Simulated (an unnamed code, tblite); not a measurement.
Cost and result up the ladder for Cr tetrapyrazinoporphyrazine (C24H8CrN16) (49 atoms). Charge 0, multiplicity 5. Geometry: r2SCAN-D4/def2-SVP.

```
atom   x (Å)   y (Å)   z (Å)
  C1  -3.152  -5.619  -0.184
  C2  -4.038  -4.972   0.711
  N3  -3.870  -3.717   1.127
  C4  -2.787  -3.131   0.617
  C5  -1.905  -3.774  -0.277
  N6  -2.070  -5.030  -0.694
  C7  -0.854  -2.812  -0.603
  N8   0.153  -3.067  -1.416
  C9   1.104  -2.202  -1.713
 N10   1.239  -0.904  -1.260
 C11   2.370  -0.332  -1.809
 N12   2.832   0.889  -1.619
 C13   2.260   1.786  -0.839
 N14   1.110   1.644  -0.087
 C15   0.848   2.816   0.594
 N16  -0.155   3.068   1.414
 C17  -1.102   2.201   1.716
 N18  -1.241   0.905   1.258
 C19  -2.369   0.331   1.811
 N20  -2.835  -0.887   1.615
 C21  -2.267  -1.782   0.829
 N22  -1.115  -1.641   0.080
 C23  -3.000   1.317   2.685
 N24  -4.103   1.215   3.428
 C25  -4.387   2.326   4.109
 C26  -3.595   3.498   4.047
 N27  -2.492   3.597   3.304
 C28  -2.210   2.484   2.625
 C29   1.893   3.781   0.261
 N30   2.055   5.038   0.673
 C31   3.133   5.630   0.156
 C32   4.017   4.985  -0.742
 N33   3.852   3.727  -1.152
 C34   2.774   3.138  -0.634
 C35   3.010  -1.323  -2.671
 N36   4.119  -1.225  -3.404
 C37   4.411  -2.340  -4.075
 C38   3.620  -3.513  -4.011
 N39   2.510  -3.608  -3.278
 C40   2.220  -2.491  -2.610
 H41  -3.347  -6.655  -0.486
 H42  -4.912  -5.513   1.094
 H43  -5.283   2.310   4.742
 H44  -3.885   4.380   4.632
 H45   3.325   6.668   0.455
 H46   4.886   5.529  -1.132
 H47   5.312  -2.328  -4.700
 H48   3.918  -4.398  -4.586
Cr49  -0.002   0.001  -0.003
```

The unnamed code on 2 threads of AMD EPYC 7R13 on a shared host and a share (18 GiB) of an NVIDIA H100 80GB HBM3. Times are rough, summed over both states, and most runs start from the orbitals of an earlier one. PBE0-D4/def2-SVP serves as the yardstick here, not as an exact answer. The other state is a sextet.

The xTB rows come from tblite. Single mean-field runs in def2-SVP are fitted with def2-universal-jkfit.

Run but left out: HF/def2-SVP, B2PLYP/def2-SVP, PBE-QIDH/def2-SVP (quintet: ⟨S²⟩ 6.20 to 9.86, where a pure state has 6.00); PBE-D4/def2-SVP (charge +1 sextet: an occupied level 0.07 eV above an empty one).

Raw xTB energies of ions are shifted by several eV, and xTB has no spin-polarisation term.

```csv
level,functions,wall time,vertical IE (eV),difference from PBE0-D4/def2-SVP (eV)
GFN1-xTB,185,-,12.70,5.47
GFN2-xTB,177,-,11.65,4.42
PBE0-D4/def2-SVP,631,23 s,7.23,0.00
r2SCAN-D4/def2-SVP (with forces),631,27 s,7.28,0.05
```
